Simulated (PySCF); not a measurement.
Give a PBE0-D3(BJ)/def2-SVP geometry of triethyl borate, `CCOB(OCC)OCC`.

```
atom  x, y, z in Å
C1     2.9620    1.0231    0.1562
C2     2.4037    0.1664   -0.9596
O3     1.3791   -0.6884   -0.4993
B4     0.0953   -0.2481   -0.3893
O5    -0.8661   -1.0883    0.0841
C6    -0.5490   -2.4046    0.4799
C7    -1.8062   -3.0931    0.9533
O8    -0.2190    1.0265   -0.7514
C9    -1.5265    1.5469   -0.6566
C10   -1.5176    2.8327    0.1390
H11    2.1896    1.7054    0.5412
H12    3.8064    1.6301   -0.2051
H13    3.3185    0.3946    0.9864
H14    3.1919   -0.4805   -1.3774
H15    2.0266    0.8053   -1.7757
H16   -0.0966   -2.9524   -0.3653
H17    0.2111   -2.3837    1.2806
H18   -2.5565   -3.1266    0.1490
H19   -2.2464   -2.5543    1.8059
H20   -1.5896   -4.1245    1.2692
H21   -2.1984    0.8051   -0.1961
H22   -1.8956    1.7360   -1.6798
H23   -0.8346    3.5667   -0.3147
H24   -1.1843    2.6496    1.1720
H25   -2.5252    3.2742    0.1750
```

Orientation and origin are arbitrary. Atoms count from 1 in this order. B4 (three-coordinate boron) is planar (angles 120.5°, 119.9° and 119.6°, sum 360.0°, 0.00 Å off the plane of its three neighbours). Of the pairs four or more bonds apart, O5···H21 is among the closest relative to their van der Waals radii: 2.33 Å, 86 % of the sum of Bondi's values. All 3 B–O bonds measure 1.362 Å. All 3 C–C bonds measure 1.510 to 1.514 Å.

Bonds between heavy atoms (Å): C1–C2 1.514, C2–O3 1.412, O3–B4 1.362, B4–O5 1.362, O5–C6 1.411, C6–C7 1.510, B4–O8 1.362, O8–C9 1.410, C9–C10 1.512.

Level of theory: PySCF, PBE0-D3(BJ)/def2-SVP geometry optimisation, gas phase.

Point group: C1 (no symmetry element, even within 0.4 Å). Not checked by PBE0-D3(BJ)/def2-SVP frequencies. The numbers are those of one conformer (C1–C2–O3–B4 84°, C2–O3–B4–O5 -179°, O3–B4–O5–C6 1°, B4–O5–C6–C7 180°, O3–B4–O8–C9 180°).

Hardware: AMD EPYC 9R45, one thread (shared host). Cost: 8.5 min of wall time, 1.3 GiB resident at most. This is the geometry optimisation.
